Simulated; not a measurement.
Stretching the B1–H2 bond in BClH2 (SMILES BCl) (multiplicity 1 held, fragments rigid). Energies count from the point at 1.185 Å.
Geometry at that point (charge 0, multiplicity 1):
```csv
atom,x (Å),y (Å),z (Å)
B,-0.0167,-0.3990,-1.1183
H,-1.0656,-0.4900,-1.6631
H,1.0164,-0.6832,-1.6253
Cl,0.0078,0.1864,0.5224
```

R- and RO- levels are restricted; in cc, def2 and unpolarised 6-31G sets they are followed outwards from rest. Unrestricted levels (U-) break spin symmetry where that is lower. Active spaces are followed from a long bond inwards. Levels need not reach the same state.

Frozen-core correlation.

The values were computed with an electronic-structure code (Gaussian basis) for Hartree–Fock, density functionals and correlated methods. Each number belongs to the level named beside it.

One of these levels gives 7.690 eV for the energy at R = 3.793 Å. Name it.
A) R-HF/cc-pV(D+d)Z
B) CASSCF(2,2)/cc-pV(D+d)Z
C) U-SCS-MP2/cc-pV(D+d)Z
D) R-MP2/cc-pV(D+d)Z

A, R-HF/cc-pV(D+d)Z. The others give 6.048 (R-MP2/cc-pV(D+d)Z), 4.558 (U-SCS-MP2/cc-pV(D+d)Z), 4.163 (CASSCF(2,2)/cc-pV(D+d)Z)

Doubts at one or more of the structures used: a restricted determinant that unrestricted orbitals would lower (R-HF/cc-pV(D+d)Z, R-MP2/cc-pV(D+d)Z); a spin-contaminated determinant (U-SCS-MP2/cc-pV(D+d)Z).

The program is an electronic-structure code.
